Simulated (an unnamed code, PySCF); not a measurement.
Breaking the N5–H6 bond in BH6N (SMILES B.N) (multiplicity 1 held, fragments rigid). Energies count from the point at 1.016 Å.
Geometry at that point (charge 0, multiplicity 1):
```xyz
8

B      0.2411     0.7165     0.5414
H      1.0605     0.2665     1.3068
H      0.6902     1.5428    -0.2170
H     -0.7851     1.0601     1.0786
N     -0.1889    -0.5612    -0.4241
H     -0.5824    -1.3176     0.1283
H      0.6167    -0.9253    -0.9248
H     -0.8834    -0.2803    -1.1103
```

Restricted levels (R-, RO-) in cc, def2 and unpolarised 6-31G sets keep to the state of the molecule at rest. U- levels take the lowest unrestricted solution at each point, which mixes spins at long bonds. Active spaces are followed from a long bond inwards. Levels need not reach the same state.

Frozen-core correlation. Rows in 6-31G* carry no dispersion term and start afresh at each structure (6-31G* with six Cartesian d functions).

Codes used: unnamed code; PySCF for 6-31G* rows.

Energies in kcal/mol.

```json
[
 {"R (Å)": "0.813", "U-HF/6-31G*": "32.2", "R-r2SCAN/cc-pVTZ": "32.5", "R-MP2/cc-pVTZ": "32.6", "FIC-MRCISD+Q on CASSCF(2,2)/cc-pVTZ": "32.6"},
 {"R (Å)": "0.914", "U-HF/6-31G*": "5.5", "R-r2SCAN/cc-pVTZ": "6.3", "R-MP2/cc-pVTZ": "6.2", "FIC-MRCISD+Q on CASSCF(2,2)/cc-pVTZ": "6.2"},
 {"R (Å)": "1.016", "U-HF/6-31G*": "0.0", "R-r2SCAN/cc-pVTZ": "0.0", "R-MP2/cc-pVTZ": "0.0", "FIC-MRCISD+Q on CASSCF(2,2)/cc-pVTZ": "0.0"},
 {"R (Å)": "1.118", "U-HF/6-31G*": "5.7", "R-r2SCAN/cc-pVTZ": "4.3", "R-MP2/cc-pVTZ": "4.5", "FIC-MRCISD+Q on CASSCF(2,2)/cc-pVTZ": "4.4"},
 {"R (Å)": "1.219", "U-HF/6-31G*": "17.2", "R-r2SCAN/cc-pVTZ": "13.9", "R-MP2/cc-pVTZ": "14.6", "FIC-MRCISD+Q on CASSCF(2,2)/cc-pVTZ": "14.3"},
 {"R (Å)": "1.372", "U-HF/6-31G*": "38.9", "R-r2SCAN/cc-pVTZ": "32.4", "R-MP2/cc-pVTZ": "34.0", "FIC-MRCISD+Q on CASSCF(2,2)/cc-pVTZ": "33.1"},
 {"R (Å)": "1.524", "U-HF/6-31G*": "61.4", "R-r2SCAN/cc-pVTZ": "51.4", "R-MP2/cc-pVTZ": "54.3", "FIC-MRCISD+Q on CASSCF(2,2)/cc-pVTZ": "52.3"},
 {"R (Å)": "1.778", "U-HF/6-31G*": "81.8", "R-r2SCAN/cc-pVTZ": "79.2", "R-MP2/cc-pVTZ": "84.5", "FIC-MRCISD+Q on CASSCF(2,2)/cc-pVTZ": "79.5"},
 {"R (Å)": "2.032", "U-HF/6-31G*": "89.0", "R-r2SCAN/cc-pVTZ": "100.4", "R-MP2/cc-pVTZ": "108.0", "FIC-MRCISD+Q on CASSCF(2,2)/cc-pVTZ": "98.3"},
 {"R (Å)": "2.337", "U-HF/6-31G*": "91.9", "R-r2SCAN/cc-pVTZ": "118.6", "R-MP2/cc-pVTZ": "127.2", "FIC-MRCISD+Q on CASSCF(2,2)/cc-pVTZ": "111.0"},
 {"R (Å)": "2.743", "U-HF/6-31G*": "93.0", "R-r2SCAN/cc-pVTZ": "134.2", "R-MP2/cc-pVTZ": "140.3", "FIC-MRCISD+Q on CASSCF(2,2)/cc-pVTZ": "117.7"},
 {"R (Å)": "3.251", "U-HF/6-31G*": "93.2", "R-r2SCAN/cc-pVTZ": "144.9", "R-MP2/cc-pVTZ": "142.5", "FIC-MRCISD+Q on CASSCF(2,2)/cc-pVTZ": "119.9"}
]
```

Doubts at one or more of the structures used: a spin-contaminated determinant (U-HF/6-31G*); a restricted determinant that unrestricted orbitals would lower (R-r2SCAN/cc-pVTZ, R-MP2/cc-pVTZ).
